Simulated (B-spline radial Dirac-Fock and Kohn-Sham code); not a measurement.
Compton profile of Am⁶²⁺

System: Am⁶²⁺, [Ar] 3d10 4s2 4p3.

Calculated with a B-spline atomic structure program, using the impulse approximation on Dirac-Fock densities. pz is in atomic units of momentum; subshell profiles are per electron, for a selection of subshells; open shells are spread over both j values by their weights.

| pz | J total | J 2p1/2 | J 3p1/2 | J 4p3/2 |
| --- | --- | --- | --- | --- |
| 0 | 1.056 | 0.0121 | 0.0316 | 0.0624 |
| 0.5 | 1.054 | 0.0121 | 0.0316 | 0.0624 |
| 0.6 | 1.052 | 0.0121 | 0.0316 | 0.0624 |
| 0.8 | 1.049 | 0.0121 | 0.0316 | 0.0624 |
| 1 | 1.046 | 0.0121 | 0.0316 | 0.0623 |
| 1.2 | 1.041 | 0.0121 | 0.0316 | 0.0623 |
| 1.4 | 1.035 | 0.0121 | 0.0316 | 0.0622 |
| 1.6 | 1.029 | 0.0121 | 0.0316 | 0.0621 |
| 1.8 | 1.022 | 0.0121 | 0.0316 | 0.0619 |
| 2 | 1.014 | 0.0121 | 0.0316 | 0.0616 |
| 2.5 | 0.9923 | 0.0121 | 0.0315 | 0.0607 |
| 3 | 0.9665 | 0.0121 | 0.0315 | 0.0591 |
| 4 | 0.9069 | 0.0121 | 0.0312 | 0.0537 |
| 5 | 0.8419 | 0.0121 | 0.0308 | 0.0456 |
| 7 | 0.7182 | 0.0121 | 0.0290 | 0.0263 |
| 10 | 0.5794 | 0.0120 | 0.0241 | 0.00914 |
| 15 | 0.4049 | 0.0115 | 0.0130 | 0.00660 |
| 20 | 0.2637 | 0.0106 | 0.00515 | 0.00331 |
| 30 | 0.1182 | 0.00793 | 0.00126 | 0.000540 |
| 40 | 0.06012 | 0.00517 | 0.00117 | 0.000483 |
| 60 | 0.02066 | 0.00187 | 0.000587 | 0.000165 |
| 100 | 0.005088 | 0.000279 | 8.85e-05 | 1.29e-05 |

J(0) = 1.056. The 4s1/2 subshell gives the largest part, 17 %.

Mean momentum ⟨p⟩ by subshell (a.u.): 1s1/2 119, 2s1/2 42.2, 2p1/2 54.5, 2p3/2 43.0, 3s1/2 21.3, 3p1/2 25.2, 3p3/2 21.9, 3d3/2 26.1, 3d5/2 25.1, 4s1/2 13.2, 4p1/2 14.8, 4p3/2 13.6.
